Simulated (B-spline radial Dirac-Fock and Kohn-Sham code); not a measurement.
## Photoelectron lines of At⁷⁺ at 3120 eV

System: astatine as At⁷⁺ in the configuration [Xe] 4f14 5d10.

Level of theory: the independent-particle Dirac-Slater model, thresholds from Dirac-Fock; a B-spline atomic structure program. The asymmetry parameter β is from the dipole term alone. Kinetic energies are from the vacuum level.

```
subshell  electrons  binding (eV)  kinetic (eV)  σ (kb)     β
   3d3/2          4        3001.1         118.9     215  0.38
   3d5/2          6        2880.0         240.0     299  0.60
      4s          2        1142.7        1977.3    10.2  1.84
   4p1/2          2        1002.7        2117.3    12.6  1.63
   4p3/2          4         855.4        2264.6    29.8  1.62
   4d3/2          4         628.5        2491.5    33.3  1.34
   4d5/2          6         601.1        2518.9    46.3  1.35
   4f5/2          6         302.9        2817.1    16.5  1.06
   4f7/2          8         296.6        2823.4    20.6  1.04
      5s          2         294.0        2826.0    2.58  1.86
   5p1/2          2         242.2        2877.8    2.88  1.71
   5p3/2          4         212.2        2907.8    6.31  1.69
   5d3/2          4         134.3        2985.7    5.11  1.41
   5d5/2          6         130.2        2989.8    7.04  1.40
```

Branching ratios of the spin-orbit partners (statistical value in brackets): 3d 1.39 (1.50), 4p 2.36 (2.00), 4d 1.39 (1.50), 4f 1.25 (1.33), 5p 2.19 (2.00), 5d 1.38 (1.50).

Run: 3.9 s of CPU time on 1 thread of Neoverse-V1 (shared host), peak memory 0.38 GiB.

Values without a named source are computed, but for edge energies of neutral atoms, which are taken from tables.
